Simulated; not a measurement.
Reaction (ligand exchange at the In–O bond): `[CH3][In]([CH3])[OH]` + NH₃ → `[CH3][In]([CH3])[NH2]` + H₂O

Program: an electronic-structure code. Geometries: PBE0-D4/def2-TZVP. ΔE: electronic, gas phase. CCSD(T)/CBS is the MP2 limit (def2-TZVPP, def2-QZVPP) plus CCSD(T) − MP2 in def2-TZVPP, frozen cores. This one scheme is used for every species. DFT in def2-TZVPP. Elements past krypton have def2 core potentials. For In outer-core shells are correlated without core-valence functions, which leaves a few kJ/mol of doubt a bond. One conformer a species, not always the lowest.

`[CH3][In]([CH3])[OH]`:

```xyz
11

C    -1.178    0.902    1.351
In    0.180   -0.165    0.073
C     0.530   -0.333   -2.029
O     1.501   -1.315    1.052
H    -1.283    0.381    2.303
H    -2.159    1.001    0.885
H    -0.787    1.903    1.543
H     1.311   -1.074   -2.195
H     0.852    0.626   -2.440
H    -0.378   -0.639   -2.550
H     1.411   -1.288    2.007
```

NH₃:

Z-matrix (Å, degrees):
```
N
H 1 1.013
H 1 1.013 2 107.1
H 1 1.013 2 107.1 3 -114.5
```

`[CH3][In]([CH3])[NH2]`:

```xyz
12

C    -1.878   -0.967    0.179
In   -0.004    0.071    0.013
C     1.982   -0.650   -0.377
N    -0.131    2.071    0.271
H    -1.830   -1.718    0.969
H    -2.113   -1.478   -0.757
H    -2.682   -0.266    0.407
H     2.066   -0.971   -1.418
H     2.714    0.138   -0.196
H     2.216   -1.505    0.258
H    -0.988    2.572    0.438
H     0.649    2.705    0.211
```

H₂O:

```xyz
3

O     0.089   -0.197   -0.324
H    -0.445    0.597   -0.251
H     0.356   -0.401    0.575
```

| level | ΔE (kJ/mol) | difference from CCSD(T)/CBS |
| --- | --- | --- |
| LDA (SPW92) | 24.1 | -0.9 |
| PBE-D4 | 30.6 | 5.6 |
| r2SCAN-D4 | 32.1 | 7.1 |
| B97M-V | 35.9 | 10.9 |
| ωB97M-V | 26.9 | 1.9 |
| B2PLYP | 30.6 | 5.6 |
| r2SCAN | 32.6 | 7.6 |
| CAM-B3LYP | 30.1 | 5.1 |
| CCSD/def2-TZVPP | 24.5 | -0.5 |
| CCSD/CBS(def2) | 24.6 | -0.4 |
| CCSD(T)/CBS | 25.0 | 0 |

Largest T1 diagnostic among the species: 0.014.

At CCSD(T), def2-SVP lies +3.0 kJ/mol from the extrapolated value and def2-TZVPP −0.1 kJ/mol. From PBE to PBE0 (25 % exact exchange), in def2-TZVPP and without D4, ΔE moves by −4.6 kJ/mol. In def2-TZVPP, CCSD(T) changes the Hartree–Fock value by −3.2 kJ/mol (the triples alone add +0.5 kJ/mol) and MP2 changes it by −4.0 kJ/mol.

CCSD(T)/CBS has its own doubt, a few kJ/mol and more with outer-core shells, so smaller differences from it don't rank the levels.

Wall-clock times of runs on species here (3 to 12 atoms): PBE0-D4/def2-TZVPP single point (4 runs), 0.2 to 2.7 s each on 2 to 4 threads; r2SCAN-D4/def2-TZVPP single point (4 runs), 0.45 to 4.7 s each on 2 to 4 threads; B97M-V/def2-TZVPP single point (4 runs), 0.55 to 9 s each on 2 to 4 threads; CCSD(T)/def2-QZVPP single point (2 runs), 1.4 to 10 s each on 2 threads; PBE0-D4/def2-TZVP relaxation (4 runs), 0.8 to 64 s each on 2 to 4 threads; PBE0-D4/def2-TZVP vibrational analysis (4 runs), 0.8 s to 2.6 min each on 2 to 4 threads. They ran on AMD EPYC 7R13 or Arm Neoverse V2 (where recorded). Some hosts were shared, so the times are rough. The program was a development build.
